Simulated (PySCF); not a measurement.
Mean harmonic wavenumber (cm⁻¹) of eight silicon and germanium compounds: PBE-D3(BJ) beside PBE0-D3(BJ), computed with PySCF for isolated molecules in the bases named; differences from unrounded values. The eight are the first of their class met in an unordered collection, after screening for sound electronic states; none was chosen by its value. Each level has its own optimised geometry.

```json
[
 {"molecule": "C₂H₆ClFOSi, SMILES C[C@H](O)[Si@H](F)Cl", "basis": "def2-SVP", "PBE0-D3(BJ)": "1228", "PBE-D3(BJ)": "1183", "difference": "-45"},
 {"molecule": "CH6Cl2OSi2, SMILES C[Si](Cl)(Cl)[SiH2]O", "basis": "def2-SVP", "PBE0-D3(BJ)": "1067", "PBE-D3(BJ)": "1032", "difference": "-34"},
 {"molecule": "Si(H)2(OH)(SMe) (CH₆OSSi), SMILES CS[SiH2]O", "basis": "def2-SVP", "PBE0-D3(BJ)": "1290", "PBE-D3(BJ)": "1247", "difference": "-44"},
 {"molecule": "C3H8O2Si, SMILES C=C[Si@@H](O)OC", "basis": "def2-SVP", "PBE0-D3(BJ)": "1327", "PBE-D3(BJ)": "1281", "difference": "-46"},
 {"molecule": "C₂H₇BrOSi, SMILES CCO[SiH2]Br", "basis": "def2-SVP", "PBE0-D3(BJ)": "1313", "PBE-D3(BJ)": "1268", "difference": "-45"},
 {"molecule": "methyl(prop-1-en-2-yl)silane (C4H10Si), SMILES C=C(C)[SiH2]C", "basis": "def2-SVP", "PBE0-D3(BJ)": "1396", "PBE-D3(BJ)": "1352", "difference": "-44"},
 {"molecule": "C₃H₇ClSi, SMILES C(/Cl)=C\\[SiH2]C", "basis": "def2-SVP", "PBE0-D3(BJ)": "1278", "PBE-D3(BJ)": "1236", "difference": "-42"},
 {"molecule": "F₃H₃O₃Si₂, SMILES O[Si](O)(O)[Si](F)(F)F", "basis": "def2-SVP", "PBE0-D3(BJ)": "854", "PBE-D3(BJ)": "825", "difference": "-29"}
]
```

PBE-D3(BJ) lies below PBE0-D3(BJ) in 8 and above it in 0 of the eight; the mean signed difference is -41 and the largest -46 cm⁻¹.
